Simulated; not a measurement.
Values are calculated unless marked as measured or tabulated.
Dispersion coefficients C6 (hartree bohr^6) between ground-configuration atoms and ions, from the Casimir-Polder integral (3/pi) of alpha_A(iw) alpha_B(iw). Level of theory: scalar-relativistic Kohn-Sham, LDA (Slater exchange, Perdew-Wang correlation), spin-polarised, spherical densities, finite nucleus; open shells are filled with parallel spins first (spin-orbit coupling, left out, can overturn this in heavy ions); Fermi nuclear charge, rms radius of each element as measured or else 0.836 A^(1/3) + 0.57 fm (a radial shooting solver on a logarithmic mesh with Libxc functionals). Response by self-consistent Sternheimer equations with the Hartree and adiabatic LDA kernel, the relativistic mass of each level held fixed and spin-orbit coupling left out. For heavy and open-shell atoms this level of theory can miss by tens of per cent.

C6,Fe+,Hg+,I2+,Mn+,Bi,Ti,Sn+,Fr+,Cl+
Fe+,115.8,,,,,,,,
Hg+,121.2,138.5,,,,,,,
I2+,98.63,114.2,94.73,,,,,,
Mn+,125.0,129.6,105.3,135.1,,,,,
Bi,276.6,289.9,236.4,298.5,661.2,,,,
Ti,338.2,324.3,259.0,368.5,804.8,1075,,,
Sn+,150.5,163.3,134.0,161.8,360.2,422.6,199.0,,
Fr+,147.8,170.9,141.7,157.9,354.4,389.2,200.7,211.9,
Cl+,65.26,75.67,62.89,69.66,156.6,171.0,88.83,94.11,41.90

Static polarisabilities (bohr^3): Fe+ ([Ar] 3d6 4s1) 23.45, Hg+ ([Xe] 4f14 5d10 6s1) 18.25, I2+ ([Kr] 4d10 5s2 5p3) 13.58, Mn+ ([Ar] 3d5 4s1) 26.26, Bi ([Hg] 6p3) 54.92, Ti ([Ar] 3d2 4s2) 95.56, Sn+ ([Kr] 4d10 5s2 5p1) 25.99, Fr+ ([Rn]) 20.50, Cl+ ([Ne] 3s2 3p4) 8.840. The combination rule 2 Ca Cb / ((alpha_b/alpha_a) Ca + (alpha_a/alpha_b) Cb) gives 113.9 for Hg+-I2+, against 114.2 from the integral.

Cost: 9 timed runs behind this needed 0.57 to 2.2 s of wall time each (median 1.3 s), on one thread (processor not recorded).
